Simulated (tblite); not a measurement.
Species: C6H3F2 (doublet state).
SMILES: `F[C@@]12[C@@H]3[C@H]4[C]([C@@H]31)[C@]42F`

All values are computed: GFN2-xTB (tblite) harmonic vibrations without scaling, gas phase. This tight-binding method is rough: wavenumbers can miss measured ones by several per cent, in bad cases by 10 to 20. Open shells enter through the occupations alone, without spin polarisation, and single modes of such species can be off by tens of per cent.

Harmonic wavenumbers (cm⁻¹): 222.6, 250.5, 331.6, 420.2, 557.6, 616.7, 669.8, 706.4, 821.5, 845.3, 876.0, 882.3, 912.4, 929.6, 949.3, 974.8, 1009.3, 1056.1, 1129.6, 1192.6, 1208.3, 1270.6, 1400.5, 1458.8, 3105.3, 3142.0, 3148.7.

A = 3263, B = 2720, C = 1848 MHz; mass 113.020 u (most abundant isotopes); point group C1, symmetry number 1; spin multiplicity 2.

Problem. What is the zero-point energy?

Solution. ½Σν̃ = 15044 cm⁻¹ = 179.97 kJ/mol.

Problem. Entropy at 500 K, 1 bar (ideal gas, RRHO, classical rotation)?

Solution. Translation 178.56, rotation 120.98, vibration 86.31, spin (R ln 2) 5.76: S = 391.6 J/(mol K).

Problem. And Cp and H(500 K) − H(0)?

Solution. Cp = 155.58 J/(mol K), of which vibrations give 122.32 (their classical limit is 27 R = 224.5); H(500 K) − H(0) = 43.71 kJ/mol without the zero-point energy, 27.09 from vibrations.

Problem. Which modes carry the vibrational entropy at 500 K?

Solution. 222.6 cm⁻¹: 12.16; 250.5 cm⁻¹: 11.21; 331.6 cm⁻¹: 9.01; 420.2 cm⁻¹: 7.22; 557.6 cm⁻¹: 5.22; 616.7 cm⁻¹: 4.56 J/(mol K); the other 21 give 36.92 together.

Problem. How do the functions run with temperature in this model?

Solution. 
```
 T (K)  S (J/(mol K))  Cp (J/(mol K))  H − H(0) (kJ/mol)  G − H(0) (kJ/mol)  ln q(vib)
   150          274.4            54.6               6.00             -35.17       0.29
   250          309.1            84.9              12.91             -64.36       1.02
298.15          325.4           100.9              17.38             -79.63       1.47
   400          359.5           131.9              29.29            -114.52       2.61
   600          421.6           173.4              60.20            -192.77       5.19
   900          498.8           205.7             117.64            -331.30       9.20
```

q(vib) and H(0) count from the zero-point level.

Problem. What must be added to the electronic energy to get the Gibbs energy at 500 K and 1 bar?

Solution. ZPE + [H(500 K) − H(0)] − T·S = 179.97 + 43.71 − 195.81 = 27.87 kJ/mol.

Hindered rotation and anharmonicity are outside this model. The structure is chiral; the term R ln 2 for an equal mix with its mirror image is left out.

Time and hardware: the GFN2-xTB harmonic vibrations run behind this (11 atoms in its input) took 0.26 s on one thread of Arm Neoverse V1. The host was shared with other jobs, which can slow a run.
